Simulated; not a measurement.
Reaction (ligand exchange at a Zn–O bond): `C[CH](C)[Zn][OH]` + HCl → `C[CH](C)[Zn][Cl]` + H₂O

Program: an electronic-structure code. Geometries: PBE0-D4/def2-TZVP. ΔE: electronic, gas phase. CCSD(T)/CBS is the MP2 limit (def2-TZVPP, def2-QZVPP) plus CCSD(T) − MP2 in def2-TZVPP, frozen cores. This one scheme is used for every species. Functionals use def2-TZVPP. Scalar relativity is left out up to krypton. Each species was taken in one conformer, which may not be the lowest.

Question: Is it downhill or uphill in electronic energy at CCSD(T)/CBS, and by how much? (An estimate is asked.)

Answer: the program gave: Downhill: ΔE = -102.1 kJ/mol.

Question: What do these levels give: CAM-B3LYP-D4, ωB97X-V, r2SCAN0, MP2/def2-TZVPP, CCSD(T)/def2-TZVPP, MP2/CBS(def2)? (Estimate.)

Answer: the program gave: CAM-B3LYP-D4 -96.7, ωB97X-V -99.5, r2SCAN0 -107.1, MP2/def2-TZVPP -95.4, CCSD(T)/def2-TZVPP -96.3, MP2/CBS(def2) -101.3 kJ/mol.

Largest T1 diagnostic among the species: 0.014.

From PBE to PBE0 (25 % exact exchange), in def2-TZVPP and without D4, ΔE moves by −10.8 kJ/mol. In def2-TZVPP, CCSD(T) changes the Hartree–Fock value by +26.1 kJ/mol (the triples alone add +2.8 kJ/mol) and MP2 changes it by +26.9 kJ/mol.

Wall-clock times of runs on species here (2 to 13 atoms): CCSD(T)/def2-TZVPP single point (2 runs), 0.25 to 0.3 s each on 2 threads; PBE0-D4/def2-TZVP vibrational analysis (4 runs), 0.8 s to 5.4 min each on 2 to 4 threads. They ran on Arm Neoverse V1 or Intel Xeon Platinum 8488C (where recorded). Some hosts were shared, and the program was a development build.
